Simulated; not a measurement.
Reactions of C3H10BN (`CCB(C)N`).

Program: an electronic-structure code. Geometries: PBE0-D4/def2-TZVP. ΔE: electronic, gas phase. CCSD(T)/CBS adds triple-zeta CCSD(T) − MP2 to the extrapolated MP2 energy (def2 sets, frozen cores). This one scheme is used for every species. For Br, Ga, Se outer-core shells are correlated without core-valence functions, which leaves a few kJ/mol of doubt a bond. Scalar relativity is left out up to krypton. Each species was taken in one conformer, which may not be the lowest.

(1) Order these by ΔE at CCSD(T)/CBS, lowest first. (Estimate.)
A. `CCB(C)N` + BH₃ → `BB(C)CC` + NH₃
B. `CCB(C)N` + H₂O → `CCB(C)O` + NH₃
C. `CCB(C)N` → `CB(C)CN`
D. `CCB(C)N` → `CC(C)BN`
E. `CCB(C)N` + `[CH3][GaH][SeH]` → `[CH3][Ga]([CH3])[SeH]` + `CB(C)N`
F. `CCB(C)N` + HCl → `CB(N)CCl` + CH₄
G. `CCB(C)N` + HBr → `CCB(N)Br` + CH₄

Largest T1 diagnostic: 0.011, for `[CH3][GaH][SeH]`.

Answers

(1) G (-95.1 kJ/mol), E (-50.1 kJ/mol), B (-11.2 kJ/mol), F (+7.7 kJ/mol), D (+44.7 kJ/mol), A (+138.7 kJ/mol), C (+160.7 kJ/mol).

Wall-clock times of runs on species here: PBE0-D4/def2-TZVP vibrational analysis (14 runs), 0.8 s to 3.7 min each. They ran on 2 to 4 threads of various AMD EPYC, Arm Neoverse and Intel Xeon processors (where recorded). Some shared hosts; development build.
